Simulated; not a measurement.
Reactions of `[NH2][GeH2][SiH2]O`.

Calculated with an electronic-structure code (gas phase, PBE0-D4/def2-TZVP geometries, no zero-point term in ΔE). CBS: MP2 limit from def2 TZ/QZ plus the TZ coupled-cluster correction, frozen cores. This one scheme is used for every species. DFT in def2-TZVPP. For Ge outer-core shells are correlated without core-valence functions, which leaves a few kJ/mol of doubt a bond. Scalar relativity is left out up to krypton. Each species was taken in one conformer, which may not be the lowest.

| reaction | B2PLYP (kJ/mol) | CCSD(T)/CBS(def2) (kJ/mol) |
| --- | --- | --- |
| `[NH2][GeH2][SiH2]O` + `N[SiH2]N` → `N[SiH2][NH][GeH2][NH2]` + silanol | -15 | -15 |
| `[NH2][GeH2][SiH2]O` + `O=CC(O)F` → `O=CC(O)[SiH2]O` + `[NH2][GeH2][F]` | -127 | -125 |
| `[NH2][GeH2][SiH2]O` + `O[SiH](O)CF` → `O[SiH2]C[SiH](O)O` + `[NH2][GeH2][F]` | -207 | -209 |
| `[NH2][GeH2][SiH2]O` + H₂ → `[NH2][GeH3]` + silanol | -12 | -4 |
| `[NH2][GeH2][SiH2]O` + `C=C[SiH](O)O` → `O[SiH2]/C=C\[SiH](O)O` + `[NH2][GeH3]` | 10 | 10 |
| `[NH2][GeH2][SiH2]O` + `C#CC#CC` → `CC#[C][GeH2][NH2]` + `C#C[SiH2]O` | -43 | -52 |
| `[NH2][GeH2][SiH2]O` + `C[SiH2]N` → `C[SiH2]N[SiH2]O` + `[NH2][GeH3]` | -68 | -67 |
| `[NH2][GeH2][SiH2]O` + `OCS` → `O[SiH2]OCS` + `[NH2][GeH3]` | -115 | -112 |
| `[NH2][GeH2][SiH2]O` + `OCSC[SiH3]` → `O[SiH2]SC[SiH3]` + `[NH2][GeH2][CH2]O` | -59 | -62 |
| `[NH2][GeH2][SiH2]O` + `N[SiH](O)Cl` → `[NH2][GeH2][O][SiH](N)Cl` + silanol | -53 | -51 |

Largest T1 diagnostic: 0.014, for `O=CC(O)[SiH2]O`.

Wall-clock times of runs on species here (2 to 15 atoms): PBE0-D4/def2-TZVPP single point (25 runs), 0.05 to 7.5 s each on 2 to 4 threads, plus one NVIDIA H100 GPU for 5 of the runs; PBE0-D4/def2-TZVP vibrational analysis (13 runs), 0.15 s to 2.7 min each on 2 to 4 threads. They ran on various AMD EPYC, Arm Neoverse and Intel Xeon processors (where recorded). Some hosts and some GPUs were shared with other jobs. The program was a development build.
